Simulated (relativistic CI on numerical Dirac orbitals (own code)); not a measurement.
Inner-shell lines of Hg LXVII

Computed by Dirac-Coulomb-Breit CI, KLI orbitals optimised for each configuration, model QED (radiative potential, 1s self-energy scaled to tabulated hydrogen-like ionisation energies), valence Slater integrals scaled by 0.9 (own radial code, finite nucleus).

CI space (outside the closed core 2s2 2p6): 1s²3s²3p², 1s3s²3p³, 1s3s²3p²4p, 1s3s3p⁴, 1s²3s3p³, 1s3s3p³4p. Levels of other configurations are missing.

The table holds the strongest lines. The upper levels have an inner-shell vacancy. Auger decay, open to those above the ionisation limit, is not computed, and radiative decays to configurations outside the model are missing too. Absolute energies can be off by a few tenths of a per cent, and at this charge the scaling can make term splittings too narrow, so close lines can change order. LS names give the leading component, which can be well under half, for lower levels too. Brackets number the levels in order of energy.

| E (eV) | Upper | Lower | A (s⁻¹) | gA (s⁻¹) |
| --- | --- | --- | --- | --- |
| 80769.0 | 1s3s²3p³ ³P°2 [16] | 1s²3s²3p² ¹D2 [3] | 2.48e+15 | 1.24e+16 |
| 80778.5 | 1s3s²3p³ ³P°2 [16] | 1s²3s²3p² ³P1 [2] | 2.52e+15 | 1.26e+16 |
| 80779.9 | 1s3s²3p³ ⁵S°2 [18] | 1s²3s²3p² ³P2 [6] | 2.35e+15 | 1.18e+16 |
| 80781.6 | 1s3s²3p³ ¹P°1 [17] | 1s²3s²3p² ¹D2 [3] | 4.32e+15 | 1.30e+16 |
| 80786.7 | 1s3s²3p³ ³D°3 [19] | 1s²3s²3p² ³P2 [6] | 3.37e+15 | 2.36e+16 |
| 80790.2 | 1s3s²3p³ ³S°1 [20] | 1s²3s²3p² ³P2 [6] | 3.47e+15 | 1.04e+16 |
| 81283.6 | 1s3s3p⁴ ⁵P3 [24] | 1s²3s3p³ ³P°2 [4] | 1.93e+15 | 1.35e+16 |
| 81303.5 | 1s3s²3p³ ¹P°1 [17] | 1s²3s²3p² ³P0 [1] | 6.89e+15 | 2.07e+16 |
| 81308.2 | 1s3s3p⁴ ³D1 [27] | 1s²3s3p³ ³D°1 [5] | 8.94e+15 | 2.68e+16 |
| 81308.2 | 1s3s²3p³ ³D°3 [19] | 1s²3s²3p² ¹D2 [3] | 1.79e+15 | 1.26e+16 |
| 81314.0 | 1s3s3p⁴ ³P2 [25] | 1s²3s3p³ ³P°2 [4] | 9.17e+15 | 4.58e+16 |
| 81321.3 | 1s3s²3p³ ³S°1 [20] | 1s²3s²3p² ³P1 [2] | 8.56e+15 | 2.57e+16 |
| 81330.2 | 1s3s3p⁴ ³S1 [26] | 1s²3s3p³ ³P°2 [4] | 4.39e+15 | 1.32e+16 |
| 81331.3 | 1s3s²3p³ ¹D°2 [21] | 1s²3s²3p² ¹D2 [3] | 7.65e+15 | 3.83e+16 |
| 81331.4 | 1s3s²3p³ ³P°1 [22] | 1s²3s²3p² ¹D2 [3] | 4.33e+15 | 1.30e+16 |
| 81343.7 | 1s3s²3p³ ³P°2 [30] | 1s²3s²3p² ³P2 [6] | 5.31e+15 | 2.66e+16 |
| 81356.0 | 1s3s²3p³ ¹P°1 [31] | 1s²3s²3p² ³P2 [6] | 8.54e+15 | 2.56e+16 |
| 84764.0 | 1s3s²3p²4p ³F°3 [72] | 1s²3s²3p² ¹D2 [3] | 1.65e+15 | 1.16e+16 |
| 84781.7 | 1s3s²3p²4p ³P°2 [118] | 1s²3s²3p² ³P2 [6] | 2.55e+15 | 1.28e+16 |
| 84785.3 | 1s3s²3p²4p ³D°3 [122] | 1s²3s²3p² ³P2 [6] | 1.99e+15 | 1.39e+16 |

Cost: the run behind this took 0.63 s of wall time on one thread (processor not recorded).
